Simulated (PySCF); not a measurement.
CH3CuN2S: core ionisation energies

Compound: CH₃CuN₂S (singlet state).
Bonds: Cu1–N2, Cu1–N6, N6–C7, C7–S8. Hydrogens: H3, H4, H5 on N2.

Method used: delta-SCF UKS SCAN, pcX-2 on the ionised atom (unc-x2c-TZVPall on a metal), pcseg-1 elsewhere, spin-free X2C (PySCF 2.14.0). Vertical ΔSCF values, vacuum level as zero.

**Question.** What binding energy does each computed site have?

**Answer.** 
```
atom(s)                    environment     level  binding energy (eV)  2p1/2 (eV)  above the level's lowest (eV)  count
     C7       carbon bonded to N and S      C 1s               291.22           –                           0.00      1
     N6    nitrogen bonded to C and Cu      N 1s               403.37           –                           0.00      1
     N2  nitrogen bonded to Cu and 3 H      N 1s               408.58           –                          +5.21      1
    Cu1           copper bonded to 2 N  Cu 2p3/2               938.39      959.05                           0.00      1
     S8             sulfur bonded to C      S 1s              2475.27           –                           0.00      1
```

Lowest listed N 1s: N6, bonded to C and Cu. Highest, 5.21 eV above it: N2, bonded to 3 H and Cu.

**Question.** Which effective nuclear charge Zeff reproduces each element's mean 1s value in the hydrogen-like formula E = 13.606 eV × Zeff²?

**Answer.** C (Z = 6): mean 291.2 eV, Zeff = 4.63, Z − Zeff = 1.37; N (Z = 7): mean 406.0 eV, Zeff = 5.46, Z − Zeff = 1.54; S (Z = 16): mean 2475.3 eV, Zeff = 13.49, Z − Zeff = 2.51. Means run over the listed sites, weighted by atom count.

**Question.** What is the longest wavelength that can ionise Cu 2p3/2 of Cu1 vertically?

**Answer.** λ = hc/E = 12398.42 eV Å / 938.39 eV = 13.212 Å.

Not every level is listed. The unrestricted hole states depart most from a pure doublet (⟨S²⟩ = 0.75; over 0.85 named) for N 1s of N2 (atom 2) (0.96), which makes this value less certain. For 2p shells one spin-free hole was relaxed; a mean-field spin–orbit operator and the ground-state splitting of the three 2p orbitals were then diagonalised within the shell. The shell's mean is (2 × 2p3/2 + 2p1/2)/3, and the degeneracies 2j + 1 give areas of 2:1. 2p1/2 minus 2p3/2 (ligand field included): Cu 20.66 eV. Satellites of the metal's 2p lines aren't described. Isolated species at its PBE0-D3(BJ)/def2-SVP geometry, gas phase. Metal 2p energies of this one-determinant scheme are less reliable than its 1s energies.

The PySCF run behind this (8 atoms in its input) took 89 s of wall time on one thread of Arm Neoverse N1, with a peak memory of 0.51 GiB. The host was shared, so the time is rough.
